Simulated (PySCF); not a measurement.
Compound: GaMe2(S2COMe), C4H9GaOS2.
Geometry (PBE0-D3(BJ)/def2-SVP, Å), atoms numbered from 1 in this order:
```
atom  x, y, z in Å
Ga1    1.2023    0.3319    0.6363
C2     1.1581    0.3176    2.5998
H3     0.1248    0.4057    2.9648
H4     1.7443    1.1561    3.0072
H5     1.5885   -0.6177    2.9902
C6     2.7234    0.2646   -0.6060
H7     2.3709    0.2554   -1.6475
H8     3.3269   -0.6401   -0.4335
H9     3.3776    1.1396   -0.4683
S10   -0.4989    1.8055   -0.2380
C11   -1.2544    0.3298   -0.6191
O12   -2.4079    0.4066   -1.2395
C13   -3.1001   -0.7797   -1.5974
S14   -0.5367   -1.1610   -0.2124
H15   -4.0171   -0.4524   -2.1003
H16   -2.4873   -1.3929   -2.2752
H17   -3.3428   -1.3695   -0.7006
```

Definitions: NICS(0) = −σiso at the ring centroid; NICS(1) = −σiso and NICS(1)zz = −σzz at ±1 Å along the ring normal z. Level: GIAO B3LYP/pcSseg-1 (pcSseg-2 on Ga) (PySCF, non-relativistic, gas phase) on the PBE0-D3(BJ)/def2-SVP geometry, one conformer. Spin–orbit coupling is left out although an atom past zinc is present.

Ring bond lengths (Å): Ga1–S10 2.415, S10–C11 1.701, C11–S14 1.704, S14–Ga1 2.444.

Task: What do the NICS probes read (ppm)?

Result: 
```tsv
ring	type	NICS(0)	NICS(1), two faces	NICS(1)zz, two faces	rms pucker (Å)	centre to ring atoms, mean (Å)
Ga1–S10–C11–S14	4-membered ring with Ga and 2 S	-2.7	-2.1 / -2.3	5.3 / 4.8	0.01	1.44
```

Task: What can be read from them?

Result: 
- Ga1–S10–C11–S14: mean NICS(1)zz 5.0 ppm, deshielded. Ga1 has four or more neighbours; no verdict on aromaticity is drawn.

Task: How do the values depend on the level or the medium?

Result: 
| level | NICS(0), Ga1–S10–C11–S14 | mean NICS(1)zz, Ga1–S10–C11–S14 |
| --- | --- | --- |
| B3LYP/pcSseg-1 (pcSseg-2 on Ga), gas | -2.7 | 5.0 |
| PBE/pcSseg-1 (pcSseg-2 on Ga), gas | -3.0 | 5.2 |
| PBE0/pcSseg-1 (pcSseg-2 on Ga), gas | -2.9 | 4.9 |

The geometry is the same throughout.

Wall-clock times with 17 atoms in the input: B3LYP/pcSseg-1 Ga:pcSseg-2 NMR shielding, 90 s; PBE/pcSseg-1 Ga:pcSseg-2 NMR shielding, 1.7 min; PBE0/pcSseg-1 Ga:pcSseg-2 NMR shielding, 2 min. They ran on one thread of Arm Neoverse N1. The times give a sense of scale, and aren't a controlled comparison. The hosts were shared with other jobs.
